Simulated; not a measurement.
Values are calculated unless marked as measured or tabulated.
All-electron atom: Cr0.75+ in [Ar] 4s(up 0.5, down 0.5) 3d(up 2.5, down 1.75) (fractional occupations, a model configuration). Code: a radial shooting solver on a logarithmic mesh with Libxc functionals. Model: non-relativistic Kohn-Sham, BLYP, spin-polarised, spherical densities, point nucleus.

Unscreened Slater integrals over Kohn-Sham orbitals (cm^-1). They are taken over the spin-up orbitals.

integral    value
F0(4s,4s)   65324
F0(4s,3d)   81575
G2(4s,3d)   12046
F0(4s,3p)   84340
G1(4s,3p)  5014.2
F0(3d,3d)  157930
F2(3d,3d)   70822
F4(3d,3d)   43647
F0(3d,3p)  178470
F2(3d,3p)   82289
G1(3d,3p)  102230
G3(3d,3p)   61270
F0(3p,3p)  206310
F2(3p,3p)  103090

Derived for the open shells (J is the average intra-shell exchange parameter used in DFT+U). 3d: Racah B = F2/49 - 5 F4/441 = 950.5 cm^-1, C = 35 F4/441 = 3464 cm^-1, C/B = 3.64, F4/F2 = 0.616, J = (F2 + F4)/14 = 8176 cm^-1.

Timing: the run behind this needed 0.16 s on one thread (processor not recorded).
